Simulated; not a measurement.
A set of 12 reactions (substitution), with CCSD(T)/CBS values in kJ/mol:

```tsv
reaction	ΔE
`ClC[TeH]` + `C=N` → `C=NC[TeH]` + HCl	-27.3
`FCCI` + H₂Te → `[TeH]CI` + `CF`	15.6
`SCO[SiH2]S` + `CCN` → `CCNCS` + `O[SiH2]S`	-23.9
`N[SiH](C=O)CCl` + `C#CO` → `C#COC=O` + `N[SiH2]CCl`	-22.1
`BC#CN` + `[OH][AlH2]` → `BC#C[O][AlH2]` + NH₃	37.4
`CN[SiH](O)O` + `[OH][Ge][SH]` → `C[O][Ge][SH]` + `N[SiH](O)O`	20.8
`CC(C)(C)CO` + `Cl[Si](Cl)(Cl)[TeH]` → `CC(C)(C)[Te][Si](Cl)(Cl)Cl` + CH₃OH	-2.3
`COC[SiH2]O` + H₂S → `COCS` + `O[SiH3]`	22.4
`CCCOC(=O)OC` + `CCS` → `CCCSCC` + `COC(=O)O`	-31.3
`CN[Si](F)(Cl)OC` + `BCO` → `BCOC` + `CN[Si](O)(F)Cl`	-15.0
`C=CC(=O)OC` + `O[SiH2]F` → `C=CO[SiH2]F` + `COC=O`	67.8
`CCC(N)F` + `CNN` → `CN(C)N` + `CC(N)F`	10.4
```

Calculated with an electronic-structure code (gas phase, PBE0-D4/def2-TZVP geometries, no zero-point term in ΔE). CBS: MP2 limit from def2 TZ/QZ plus the TZ coupled-cluster correction, frozen cores. This one scheme is used for every species. Functionals use def2-TZVPP. Elements past krypton have def2 core potentials. For Ge, I, Te outer-core shells are correlated without core-valence functions, which leaves a few kJ/mol of doubt a bond. Scalar relativity is left out up to krypton. One conformer a species, not always the lowest. Close contacts that the SMILES don't draw, and that count in the energies: O···B 1.68 Å in `BCO`.

Task: Give the mean, mean absolute and largest difference (level minus CCSD(T)/CBS, kJ/mol) for: r2SCAN-D4, PBE0-D4, ωB97X-V, ωB97M-V, PBE, r2SCAN, PBE0, HF/def2-TZVPP, SCS-MP2/def2-TZVPP, HF/def2-QZVPP, MP2/def2-QZVPP, SCS-MP2/def2-QZVPP, HF/CBS(def2), MP2/CBS(def2). (An estimate is asked.)

Result: Computed: 
```csv
level,mean,mean absolute,largest
r2SCAN-D4,0.4,5.4,-10.3
PBE0-D4,0.7,3.8,9.0
ωB97X-V,2.2,4.6,14.5
ωB97M-V,2.8,3.8,12.5
PBE,0.3,6.1,12.5
r2SCAN,0.7,5.8,12.5
PBE0,1.7,5.0,16.7
HF/def2-TZVPP,2.2,12.1,30.5
SCS-MP2/def2-TZVPP,-1.5,2.1,-8.1
HF/def2-QZVPP,1.9,12.2,-31.1
MP2/def2-QZVPP,-2.9,4.0,-10.0
SCS-MP2/def2-QZVPP,-1.9,2.3,-5.4
HF/CBS(def2),1.9,12.2,-31.1
MP2/CBS(def2),-3.0,4.3,-12.6
```

The largest T1 diagnostic in the set is 0.016, for `C#COC=O` (customary mark 0.02).

CCSD(T)/CBS is a level of theory with its own doubt, and the functionals carry their triple-zeta basis error, so these figures describe this set and don't rank the functionals.

Wall times of runs on species here (2 to 18 atoms): PBE0-D4/def2-TZVPP single point (48 runs), 0.2 to 7.5 s each on 2 to 6 threads, plus one NVIDIA H100 GPU for 6 of the runs; wB97X-V/def2-TZVPP single point (48 runs), 0.45 to 13 s each on 2 to 6 threads, plus one NVIDIA H100 GPU for 6 of the runs; CCSD(T)/def2-QZVPP single point (13 runs), 0.95 to 87 s each on 2 to 4 threads, plus one NVIDIA H100 GPU for 4 of the runs; PBE0-D4/def2-TZVP vibrational analysis (32 runs), 1.5 s to 2.8 min each on 2 to 4 threads. They ran on various AMD EPYC, Arm Neoverse and Intel Xeon processors (where recorded). Some hosts and some GPUs were shared with other jobs. The program was a development build.
